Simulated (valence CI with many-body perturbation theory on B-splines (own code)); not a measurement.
Results of a calculation; reference values are marked as such.
Cf74+: magnetic and hyperfine properties of the levels

Level of theory: relativistic CI+MBPT: six valence electrons over a frozen Dirac-Fock core [Ar], a basis of 7 s, 7 p, 8 d, 6 f, 4 g, 1 h functions for each j, with the one-electron correlation potential Σ1 (screened to all orders), the two-electron term Σ2, the three-electron term Σ3, Breit, model QED; selected single and double excitations, second order for the rest, scaled by the run's own slope (own B-spline code, finite nucleus).

No measured spectrum was set against this ion. As an estimate, large intervals hold to a few tenths of a per cent, small ones and those within an open d or f shell to about a per cent. Among the levels kept, up to 600 cm⁻¹ of a level comes from second order outside the variational space, and about a tenth of that is noise between levels of different J, which matters for small intervals. The list stops below the first excitations out of the core. Only levels of the ground parity were solved; by the run's estimate the other parity begins above the list, which can be wrong where configurations are misplaced.

A/g_I is the dipole constant over the nuclear g factor μ/I (μ in nuclear magnetons, uniformly magnetised nucleus), B/Q the quadrupole constant per barn. Both hold the static response of the core; the bare values leave it out. Large factors of s and p1/2 electrons are usually good to 5 to 10 %; those of open d and f shells near neutrality can be off by tens of per cent, and small factors of p3/2, d and f electrons come from cancelling terms and can be off by a factor of two or in sign, in half-filled shells by more. B is blank for J = 1/2, where it vanishes, and for nearly pure S terms. Energies count from the lowest level. Levels with J = 0 are left out.

Levels are named by their leading jj configuration (3d3/2^4 stands for four electrons in 3d with j = 3/2), which in mixed levels can hold well under half, so a name can repeat and another be missing. Letters in brackets count levels of one name in rising energy.

| Level | E (cm⁻¹) | g | A/g_I (MHz) | A/g_I bare | B/Q (MHz/b) | B/Q bare |
| --- | --- | --- | --- | --- | --- | --- |
| (3d3/2^4 3d5/2^2) J=4 | 0 | 1.195 | 103000 | 105000 | 181000 | 181000 |
| (3d3/2^4 3d5/2^2) J=2 | 102470 | 1.208 | 102000 | 104000 | -122000 | -121000 |
| (3d3/2^3 3d5/2^3) J=4 [a] | 2060900 | 1.174 | 106000 | 109000 | 174000 | 175000 |
| (3d3/2^3 3d5/2^3) J=3 [a] | 2065100 | 1.286 | 64000 | 67200 | -7200 | -7650 |
| (3d3/2^3 3d5/2^3) J=1 [a] | 2127900 | 1.188 | 116000 | 118000 | -64100 | -63700 |
| (3d3/2^3 3d5/2^3) J=6 | 2131800 | 1.082 | 150000 | 152000 | -209000 | -209000 |
| (3d3/2^3 3d5/2^3) J=5 | 2141500 | 1.116 | 132000 | 134000 | 105000 | 105000 |
| (3d3/2^3 3d5/2^3) J=2 [a] | 2240600 | 0.999 | 181000 | 182000 | -131000 | -130000 |
| (3d3/2^3 3d5/2^3) J=3 [b] | 2255800 | 1.060 | 159000 | 160000 | -3750 | -4540 |
| (3d3/2^3 3d5/2^3) J=4 [b] | 2422000 | 1.041 | 168000 | 169000 | -184000 | -185000 |
| (3d3/2^3 3d5/2^3) J=3 [c] | 2446200 | 1.045 | 166000 | 167000 | -216000 | -216000 |
| (3d3/2^3 3d5/2^3) J=1 [b] | 2446500 | 1.282 | 47300 | 50200 | 134000 | 134000 |
| (3d3/2^3 3d5/2^3) J=2 [b] | 2452700 | 1.105 | 138000 | 140000 | 273000 | 273000 |

Run time: the run behind this needed 4.5 min of wall time on one thread of Intel Xeon at 2.3 GHz. The host was shared, so the time is rough.
